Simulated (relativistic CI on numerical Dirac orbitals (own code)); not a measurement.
**Radial parameters of Pa12+**

Calculated at this level of theory: Dirac-Coulomb-Breit CI, KLI orbitals optimised for each configuration, model QED, unscaled Slater integrals (own radial code, finite nucleus).

Slater integrals F^k, G^k are unscaled and averaged over j, outside the closed core [Xe] 4f14; ζ comes from projecting the Hamiltonian with its Breit term on Σ l·s of the shell.

- 5d10 6p: ζ(6p) = 71964 cm⁻¹; <r>(6p) = 1.505, <r^2>(6p) = 2.516 (bohr units).
- 5d10 5f: ζ(5f) = 2083.3 cm⁻¹; <r>(5f) = 1.123, <r^2>(5f) = 1.438 (bohr units).
- 5d10 6d: ζ(6d) = 7002.4 cm⁻¹; <r>(6d) = 1.781, <r^2>(6d) = 3.528 (bohr units).

In this model ζ of a weakly bound d, f or g electron outside closed shells comes out too small, for d by up to a factor of two or three and at times with the wrong sign; that of an outer p electron is too small as well.

Averages of the first 10 configurations, taken without configuration mixing, which lowers the lowest level and can move excited configurations by several eV; other configurations of the list can lie among them:

```json
{"Configuration": "5d10 6s", "Parity": "even", "States": "2", "Average energy above the lowest level (eV)": "0.0"}
{"Configuration": "5d10 6p", "Parity": "odd", "States": "6", "Average energy above the lowest level (eV)": "30.7"}
{"Configuration": "5d10 5f", "Parity": "odd", "States": "14", "Average energy above the lowest level (eV)": "36.0"}
{"Configuration": "5d10 6d", "Parity": "even", "States": "10", "Average energy above the lowest level (eV)": "67.8"}
{"Configuration": "5d9 6s 5f", "Parity": "odd", "States": "280", "Average energy above the lowest level (eV)": "104.0"}
{"Configuration": "5d10 6f", "Parity": "odd", "States": "14", "Average energy above the lowest level (eV)": "104.3"}
{"Configuration": "5d9 6s2", "Parity": "even", "States": "10", "Average energy above the lowest level (eV)": "69.5"}
{"Configuration": "5d10 6g", "Parity": "even", "States": "18", "Average energy above the lowest level (eV)": "136.1"}
{"Configuration": "5d10 7s", "Parity": "even", "States": "2", "Average energy above the lowest level (eV)": "85.8"}
{"Configuration": "5d9 6s 6p", "Parity": "odd", "States": "120", "Average energy above the lowest level (eV)": "98.8"}
```

The calculation behind this took 0.82 s of wall time on one thread of Intel Xeon 6975P-C (Granite Rapids). The host was shared with other jobs, which can slow a run.
